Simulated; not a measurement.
Values are calculated unless marked as measured or tabulated.
Ta, configuration [Xe] 4f14 5d3 6s1 7f1 (not the ground configuration).

Code: a radial shooting solver on a logarithmic mesh with Libxc functionals. Model: scalar-relativistic Kohn-Sham, SCAN, spin-polarised, spherical densities, finite nucleus; open shells are filled with parallel spins first (spin-orbit coupling, left out, can overturn this in heavy ions); meta-GGA in the generalised Kohn-Sham scheme; Fermi nuclear charge, rms radius 5.3507 fm.

Energy parts (hartree):
| part | energy |
|---|---|
| total | -15604.4360 |
| kinetic | 17140.4128 |
| electron-nucleus | -38517.8083 |
| Hartree | 6089.2842 |
| exchange-correlation | -316.3246 |

Orbitals (lengths in bohr, moments of r in powers of bohr):
orbital  occ.  eigenvalue (hartree)      <r>
1s up       1             -2478.426  0.01867
1s down     1             -2478.425  0.01867
2s up       1             -426.9628  0.07892
2s down     1             -426.9594  0.07892
2p up       3             -374.0787  0.07056
2p down     3             -374.0754  0.07056
3s up       1             -98.40380   0.2046
3s down     1             -98.40355   0.2046
3p up       3             -82.57273   0.2047
3p down     3             -82.57212   0.2047
3d up       5             -64.07300   0.1857
3d down     5             -64.07072   0.1857
4s up       1             -20.44167   0.4586
4s down     1             -20.43756   0.4586
4p up       3             -15.22444   0.4873
4p down     3             -15.22032   0.4873
4d up       5              -8.52494   0.5232
4d down     5              -8.51878   0.5229
4f up       7              -1.15672   0.6416
4f down     7              -1.14098   0.6354
5s up       1              -2.96206    1.101
5s down     1              -2.93706    1.098
5p up       3              -1.71669    1.303
5p down     3              -1.67320    1.282
5d up       3              -0.39101    2.101
6s up       1              -0.44787    2.951
7f up       1              -0.01001    45.24

The highest occupied level is 7f up at -0.272 eV. Summed over all electrons, <r^2> = 2370 bohr^2, which gives a Langevin (diamagnetic) susceptibility term of -1.88e+03 x 10^-6 cm^3/mol. The density falls to 0.001 e/bohr^3 at r = 4.32 bohr.

Empty levels of this run are not shown, since the potential may be unsettled where no density lies.

Timing: the run behind this needed 0.34 s (wall time) on one thread (processor not recorded).
